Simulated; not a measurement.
Reactions of `CBO[SiH](O)F`.

Computed with an electronic-structure code on PBE0-D4/def2-TZVP structures; ΔE is electronic, products minus reactants. CCSD(T)/CBS adds triple-zeta CCSD(T) − MP2 to the extrapolated MP2 energy (def2 sets, frozen cores). Functionals use def2-TZVPP. B3LYP here is the variant with VWN-RPA as its local correlation; programs differ in this. Elements past krypton have def2 core potentials. For Br, Ge, Sn outer-core shells are correlated without core-valence functions, which leaves a few kJ/mol of doubt a bond. Scalar relativity is left out up to krypton. Each species was taken in one conformer, which may not be the lowest.

```csv
reaction,CCSD(T)/CBS(def2) (kJ/mol)
`CBO[SiH](O)F` + `C=C[SiH2]Br` → `O[SiH](F)[SiH2]Br` + `C=COBC`,207
`CBO[SiH](O)F` + `BO[SiH2]F` → `BO[SiH](O)F` + `CBO[SiH2]F`,3
`CBO[SiH](O)F` + `CC#CCC` → `CBC#CCC` + `CO[SiH](O)F`,154
`CBO[SiH](O)F` + `CN[SiH2]Cl` → `CN([SiH2]Cl)[SiH](O)F` + `CBO`,?
`CBO[SiH](O)F` + `[OH][Sn]([OH])([F])[F]` → `C[O][Sn]([OH])([F])[F]` + `BO[SiH](O)F`,118
`CBO[SiH](O)F` + `C[NH][GeH3]` → `C[N]([GeH3])[SiH](O)F` + `CBO`,?
`CBO[SiH](O)F` + `C=N[SiH2]F` → `C=NBC` + `O[SiH](F)O[SiH2]F`,-48
```

Q: Fill in the missing values. (Estimate.)

A: Computed: `CBO[SiH](O)F` + `CN[SiH2]Cl` → `CN([SiH2]Cl)[SiH](O)F` + `CBO`: +39.5 kJ/mol; `CBO[SiH](O)F` + `C[NH][GeH3]` → `C[N]([GeH3])[SiH](O)F` + `CBO`: +25.5 kJ/mol.

Largest T1 diagnostic: 0.015, for `[OH][Sn]([OH])([F])[F]`.

Wall times of runs on species here: PBE0-D4/def2-TZVP vibrational analysis (14 runs), 39 s to 3 min each. They ran on 2 to 4 threads of various AMD EPYC, Arm Neoverse and Intel Xeon processors (where recorded), plus one NVIDIA H100 GPU for one of the runs. Some shared hosts and GPUs; development build.
